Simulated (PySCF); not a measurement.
ClCrO$_{2}$, charge +1, singlet, at a GFN2-xTB geometry (such geometries of metal compounds can be far from the true shape) (the multiplicity is a formal guess); BLYP/3-21G (PySCF).

Starting point, a job that works:

The PySCF input:
```python
from pyscf import gto, scf, dft

mol = gto.Mole()
mol.atom = '''
    Cr    0.30551309   -0.01734383    0.39439997
    O     1.49897309   -0.68849015   -0.32476441
    O    -0.54284806   -0.99267836    1.24350979
    Cl   -0.88125379    0.81562353   -0.98915073
'''
mol.basis = '3-21g'
mol.charge = 1
mol.verbose = 4
mol.build()

mf = dft.RKS(mol)
mf.xc = 'blyp'
mf.kernel()
mf.analyze()
```

It converges to -1646.74503 Eh.

Edit:
```diff
 mf.xc = 'blyp'
-mf.kernel()
-mf.analyze()
+mf.kernel
+print('E =', mf.e_tot)
```

**Question.** What does the program do after this edit?

**Answer.** mf.kernel was named but not called. No SCF is run; the script ends without an error and prints an energy of 0.

Edit:
```diff
 mol.atom = '''
-    Cr    0.30551309   -0.01734383    0.39439997
+Crx    0.30551309   -0.01734383    0.39439997
```

**Question.** What happens when this is run?

**Answer.** The element symbol of atom 1 was typed as Crx. The program stops before any SCF cycle: `RuntimeError: Unsupported atom symbol CRX`.

Edit:
```diff
 mol.atom = '''
+Cr    0.30551309   -0.01734383    0.39439997
```

**Question.** Predict the outcome of the edited job.

**Answer.** The line of atom 1 was pasted twice. The program stops before any SCF cycle: `RuntimeError: Ill geometry`.

Edit:
```diff
 mf = dft.RKS(mol)
-mf.xc = 'blyp'
+mf.func = 'blyp'
 mf.kernel()
```

**Question.** What does the program do after this edit?

**Answer.** The functional was set on a name that is no attribute, so the default LDA ran. The run ends without an error, but with the wrong result: -1641.98307 Eh against -1646.74503 Eh for the correct input (4.76 Eh). Signs: functional in use LDA,VWN in place of blyp.
